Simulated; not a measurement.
```yaml
crystal:
  periodic: [false, false, false]
  atoms:
    - {symbol: O, position_ang: [-0.258122, 0.491428, 0.838532]}
    - {symbol: C, position_ang: [-0.141951, 0.111970, 0.110011]}
    - {symbol: Ga, position_ang: [1.175401, -0.099293, -0.189451]}
    - {symbol: C, position_ang: [-0.798918, -0.375985, -0.232946]}
    - {symbol: N, position_ang: [-0.706347, 0.405144, -0.656162]}
    - {symbol: H, position_ang: [-0.782259, 0.608572, 1.072026]}
    - {symbol: H, position_ang: [1.992745, 0.271900, 0.346729]}
    - {symbol: H, position_ang: [1.146325, -0.652713, -1.154926]}
    - {symbol: H, position_ang: [-1.231436, -0.944356, -0.239393]}
basis:
  gaussian: {orbitals: def2-mTZVPP}
hamiltonian: {xc: {name: PBE-QIDH}}
output: {forces: true}
```

```sh
$ dft run in.yaml --threads 4 --pin off --events-out ev --progress --plain --max-ram 10444MiB
```

Output, abridged:

```
Functional definition: PBE-QIDH
1292 factors; integrals over basis functions are off by at most 7.8e-4 eV
mean field evaluation 1: about -57902.0960 eV, gradient 1.2e2 eV
mean field evaluation 2: about -57902.1096 eV, gradient 1.2e2 eV
mean field evaluation 4: about -57922.9960 eV, gradient 1.3e1 eV
mean field evaluation 8: about -57923.3675 eV, gradient 4.5e-1 eV
mean field evaluation 16: about -57923.3686 eV, gradient 1.0e-3 eV
mean field -57923.36855825 eV, -2128.6445326465 hartree, gradient 5.9e-6 eV, S^2 0.000000; 0 other end points of the search recorded, 0 dependent functions left out
13 core orbitals not correlated: weight in the atoms' cores, before any rotation towards them, 1.000 or more for the frozen orbitals, at most 0.000 for the correlated occupied ones
reference -57923.36856977 eV, -2128.6445330696 hartree; 18, 18 occupied and 111, 111 virtual orbitals, 1292 factors
second order -26.10042227 eV of doubles, -0.00000000 eV of singles
Total energy: -57932.06871052 eV, -2128.9642573452 hartree
Atom 0 at    -0.258122     0.491428     0.838532 Å, force    55.546807    57.502428   112.866931 eV/Å
Atom 1 at    -0.141951     0.111970     0.110011 Å, force    90.270399   -24.511138   -43.792448 eV/Å
Atom 2 at     1.175401    -0.099293    -0.189451 Å, force    24.804116    -7.466170    -9.026645 eV/Å
Atom 3 at    -0.798918    -0.375985    -0.232946 Å, force   -62.667755   -94.934823    -8.425905 eV/Å
Atom 4 at    -0.706347     0.405144    -0.656162 Å, force   -24.552063    84.281844   -85.376473 eV/Å
Atom 5 at    -0.782259     0.608572     1.072026 Å, force   -78.922354    18.723066    36.775146 eV/Å
Atom 6 at     1.992745     0.271900     0.346729 Å, force    20.730326     9.571326    13.442143 eV/Å
Atom 7 at     1.146325    -0.652713    -1.154926 Å, force     0.682930    -9.920319   -17.366564 eV/Å
Atom 8 at    -1.231436    -0.944356    -0.239393 Å, force   -25.892408   -33.246214     0.903814 eV/Å
Dipole moment:    -0.320833    -0.236981     0.519887 e Å
```

**Question.** What is wrong with this run?

**Answer.** The geometry is squeezed to about two thirds of its size. The calculation finished and met its thresholds. The result belongs to that input, not to the molecule as meant.
